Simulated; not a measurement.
A set of 12 reactions (hydrolysis), with CCSD(T)/CBS values in kJ/mol:

```json
{"reaction": "`N[SiH2][O][GeH3]` + H₂O → `O[SiH2][O][GeH3]` + NH₃", "ΔE": "-46.4"}
{"reaction": "`C[Se][Al]([F])[Cl]` + H₂O → `[OH][Al]([F])[Cl]` + `C[SeH]`", "ΔE": "-14.1"}
{"reaction": "`OC#C[SiH3]` + H₂O → `OC#CO` + SiH₄", "ΔE": "166.6"}
{"reaction": "`C=N[SiH](N)Cl` + H₂O → `N[SiH](O)Cl` + `C=N`", "ΔE": "-58.3"}
{"reaction": "`[CH3][Al]([CH3])[CH2]F` + H₂O → `[CH3][Al]([CH3])[OH]` + `CF`", "ΔE": "-164.6"}
{"reaction": "`C[CH2][In]([OH])[Cl]` + H₂O → `[OH][In]([OH])[Cl]` + `CC`", "ΔE": "-33.9"}
{"reaction": "`CC[NH][AlH2]` + H₂O → `OC[NH][AlH2]` + CH₄", "ΔE": "19.4"}
{"reaction": "`[Cl][In]([Cl])[Cl]` + H₂O → `[OH][In]([Cl])[Cl]` + HCl", "ΔE": "83.2"}
{"reaction": "`C[Si](N)(Cl)Cl` + H₂O → `N[Si](O)(Cl)Cl` + CH₄", "ΔE": "-101.5"}
{"reaction": "`N[Si]N` + H₂O → `N[Si]O` + NH₃", "ΔE": "-33.0"}
{"reaction": "`CC1=C(F)CC1` + H₂O → `CC1=C(O)CC1` + H–F", "ΔE": "-9.9"}
{"reaction": "`OC(F)[O][GeH3]` + H₂O → `OC(O)[O][GeH3]` + H–F", "ΔE": "7.2"}
```

Computed with an electronic-structure code on PBE0-D4/def2-TZVP structures; ΔE is electronic, products minus reactants. CCSD(T)/CBS is the MP2 limit (def2-TZVPP, def2-QZVPP) plus CCSD(T) − MP2 in def2-TZVPP, frozen cores. Small cases extrapolate CCSD(T) itself. Functionals use def2-TZVPP. B3LYP here is the variant with VWN-RPA as its local correlation; programs differ in this. Elements past krypton have def2 core potentials. For Ge, In, Se outer-core shells are correlated without core-valence functions, which leaves a few kJ/mol of doubt a bond. Scalar relativity is left out up to krypton. One conformer a species, not always the lowest.

(1) Give the mean, mean absolute and largest difference (level minus CCSD(T)/CBS, kJ/mol) for: PBE-D4, B3LYP-D4, ωB97X-V, ωB97M-V, B2PLYP, PBE0, B3LYP, HF/def2-TZVPP, CCSD/def2-TZVPP, CCSD(T)/def2-TZVPP, HF/def2-QZVPP, SCS-MP2/def2-QZVPP, HF/CBS(def2), CCSD/CBS(def2). (Best estimate.)

The largest T1 diagnostic in the set is 0.016, for `[OH][In]([OH])[Cl]` (customary mark 0.02).

CCSD(T)/CBS is a level of theory with its own doubt, and the functionals carry their triple-zeta basis error, so these figures describe this set and don't rank the functionals.

Results:

(1) The calculation gave: 
```tsv
level	mean	mean absolute	largest
PBE-D4	-0.6	5.8	-23.3
B3LYP-D4	-3.5	5.3	-17.8
ωB97X-V	-4.1	5.8	-19.7
ωB97M-V	-2.7	4.7	-14.2
B2PLYP	-5.6	7.0	-12.0
PBE0	-1.6	4.3	-20.9
B3LYP	-6.5	9.2	-21.2
HF/def2-TZVPP	-8.2	13.8	-22.6
CCSD/def2-TZVPP	-3.7	4.2	-9.9
CCSD(T)/def2-TZVPP	-3.1	3.2	-6.8
HF/def2-QZVPP	-8.1	13.8	-22.8
SCS-MP2/def2-QZVPP	-2.5	2.9	-8.0
HF/CBS(def2)	-8.1	13.8	-22.8
CCSD/CBS(def2)	-0.7	1.4	-3.1
```

Wall-clock times of runs on species here (2 to 14 atoms): PBE-D4/def2-TZVPP single point (34 runs), 0.2 to 5.5 s each on 2 to 4 threads; B3LYP-D4/def2-TZVPP single point (34 runs), 0.25 to 10 s each on 2 to 4 threads; wB97X-V/def2-TZVPP single point (34 runs), 0.4 to 18 s each on 2 to 4 threads; CCSD(T)/def2-QZVPP single point (13 runs), 0.75 s to 4.8 min each on 2 threads, plus one NVIDIA H100 GPU for 4 of the runs; MP2/def2-QZVPP single point (20 runs), 6.5 to 47 s each on 2 to 4 threads; PBE0-D4/def2-TZVP vibrational analysis (28 runs), 0.8 s to 4.7 min each on 2 to 4 threads. They ran on various AMD EPYC, Arm Neoverse and Intel Xeon processors (where recorded). Some hosts and some GPUs were shared, so the times are rough. The program was a development build.
